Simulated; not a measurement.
**Reading a saddle point**

A first-order saddle point of C$_{2}$H$_{5}$AlCl$_{2}$, singlet, PBE0-D4/def2-TZVP, with one imaginary mode of 653i cm⁻¹:

| atom | x (Å) | y (Å) | z (Å) |
| --- | --- | --- | --- |
| Al1 | -0.2054 | -1.1098 | 0.3512 |
| H2 | 1.3445 | -0.8163 | -0.1493 |
| Cl3 | -1.1981 | -2.3644 | -1.0094 |
| Cl4 | -0.2629 | -1.4507 | 2.4228 |
| C5 | -0.6333 | 0.8990 | -0.0670 |
| C6 | 0.7180 | 0.7833 | -0.4037 |
| H7 | -1.3761 | 0.8907 | -0.8559 |
| H8 | -0.9041 | 1.3521 | 0.8793 |
| H9 | 1.0264 | 0.6811 | -1.4380 |
| H10 | 1.4909 | 1.1351 | 0.2702 |

Basis: def2-TZVPP and def2-QZVPP; cores frozen in the correlated methods. Extrapolation: Hartree–Fock as exp(−7.88 √X), correlation as X^−2.97.

(1) Which contacts change along the imaginary mode, and what lies on either side? (A judgement: the text doesn't fix the answer.)

(2) Which side is lower, and how far does the saddle lie above each? (An estimate is asked for; the value comes from the calculation.)

T1 diagnostic: at most 0.013. The start structure is not quite a true minimum (one mode of 50i cm⁻¹).

Answers

(1) The calculation gives: The step is AlHCl₂ ([Cl][AlH][Cl]) + C₂H₄ (C=C) → C₂H₅AlCl₂ ([CH3][CH2][Al]([Cl])[Cl]), with the molecules in contact on both sides. Shortening one way: Al1–C5, H2–C6; lengthening the same way: Al1–H2.
```json
{"pair": "Al1–C5", "one side (Å)": "2.58", "saddle (Å)": "2.10", "other side (Å)": "1.94"}
{"pair": "H2–C6", "one side (Å)": "2.79", "saddle (Å)": "1.74", "other side (Å)": "1.09"}
{"pair": "Al1–H2", "one side (Å)": "1.57", "saddle (Å)": "1.65", "other side (Å)": "3.17"}
```

(2) Computed: The side with Al1–C5, H2–C6 short is lower by 0.970 eV; the saddle lies 1.766 eV above it and 0.796 eV above the other (CCSD(T) at an estimated basis limit (MP2 extrapolated from triple and quadruple zeta, plus CCSD(T) − MP2 in triple zeta); electronic energies).

Labels in which every atom is bracketed show which atoms are joined, not bond orders.

For scale, one of the runs: CCSD(T)/def2-TZVPP, 258 basis functions, launched by `dft run in.yaml --threads 4 --pin off --events-out ev --progress --plain --max-ram 9574MiB`. Hardware: 4 CPU threads of an Intel Xeon Platinum 8488C, shared host. Wall time 87 s; peak host memory 5.5 GiB.
